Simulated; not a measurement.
Reactions of `F[CH](F)[AlH][SiH3]`.

Isolated molecules relaxed with PBE0-D4/def2-TZVP; ΔE leaves out vibrations. CCSD(T)/CBS adds triple-zeta CCSD(T) − MP2 to the extrapolated MP2 energy (def2 sets, frozen cores). This one scheme is used for every species. Functionals use def2-TZVPP. Each species was taken in one conformer, which may not be the lowest. Close contacts that the SMILES don't draw, and that count in the energies: Al···F 1.99 Å in `F[CH](F)[AlH][SiH3]`; Al···S 2.55 Å in `F[CH](S)[AlH][SiH3]`; Al···F 1.96 Å in `F[CH](F)[AlH2]`.

| reaction | CCSD(T)/CBS(def2) (kJ/mol) |
| --- | --- |
| `F[CH](F)[AlH][SiH3]` + H₂S → `F[CH](S)[AlH][SiH3]` + H–F | ? |
| `F[CH](F)[AlH][SiH3]` + `OB(S)Cl` → `[SiH3]OB(S)Cl` + `F[CH](F)[AlH2]` | -78 |
| `F[CH](F)[AlH][SiH3]` + CH₃NH₂ → `NCC(F)F` + `[AlH2][SiH3]` | -25 |
| `F[CH](F)[AlH][SiH3]` + `C=N` → `C=[N][AlH][SiH3]` + `FCF` | -115 |

**Question.** Fill in the missing values. (An estimate is asked.)

**Answer.** Computed: `F[CH](F)[AlH][SiH3]` + H₂S → `F[CH](S)[AlH][SiH3]` + H–F: -49.6 kJ/mol.

Largest T1 diagnostic: 0.015, for `C=[N][AlH][SiH3]`.

Wall-clock times of runs on species here (2 to 11 atoms): PBE0-D4/def2-TZVPP single point (13 runs), 0.15 to 3.6 s each; PBE0-D4/def2-TZVP vibrational analysis (11 runs), 1.2 s to 2.8 min each. They ran on 2 to 4 threads of various AMD EPYC, Arm Neoverse and Intel Xeon processors (where recorded). Some hosts were shared with other jobs. The program was a development build.
